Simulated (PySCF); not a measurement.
B(CF3)(F)(H) (CHBF₄), SMILES FC(F)(BF)F. Atoms are numbered in the order given.

```xyz
7

B      0.9377     0.5375     0.6531
C     -0.0944    -0.2736    -0.2792
F     -1.3748     0.0947    -0.1230
F     -0.0134    -1.5947    -0.0102
F      0.2252    -0.0999    -1.5796
F      0.4698     1.4491     1.4688
H      2.1167     0.3112     0.6044
```

Geometry optimised at B3LYP-D3(BJ)/def2-SVP.

Computed with ωB97X/def2-TZVP (PySCF).

ESP charges are fitted to the potential on shells at 1.4 to 2.0 van der Waals radii. Atomic charges (e):

```json
[
 {"atom": "B1", "ESP fit": "0.42", "meta-Löwdin": "0.38", "Mulliken": "0.23", "IAO": "0.44"},
 {"atom": "C2", "ESP fit": "0.41", "meta-Löwdin": "0.68", "Mulliken": "0.45", "IAO": "0.68"},
 {"atom": "F3", "ESP fit": "-0.17", "meta-Löwdin": "-0.27", "Mulliken": "-0.17", "IAO": "-0.28"},
 {"atom": "F4", "ESP fit": "-0.19", "meta-Löwdin": "-0.28", "Mulliken": "-0.18", "IAO": "-0.29"},
 {"atom": "F5", "ESP fit": "-0.19", "meta-Löwdin": "-0.28", "Mulliken": "-0.18", "IAO": "-0.29"},
 {"atom": "F6", "ESP fit": "-0.21", "meta-Löwdin": "-0.25", "Mulliken": "-0.18", "IAO": "-0.28"},
 {"atom": "H7", "ESP fit": "-0.08", "meta-Löwdin": "0.02", "Mulliken": "0.03", "IAO": "0.01"}
]
```

Computed Mayer and Wiberg (Löwdin basis) orders of the bonds:
| bond | Mayer | Wiberg |
|---|---|---|
| B1–C2 | 0.96 | 1.06 |
| C2–F3 | 1.11 | 1.76 |
| C2–F4 | 1.08 | 1.72 |
| C2–F5 | 1.08 | 1.73 |
| B1–F6 | 1.29 | 2.18 |
| B1–H7 | 0.99 | 0.91 |
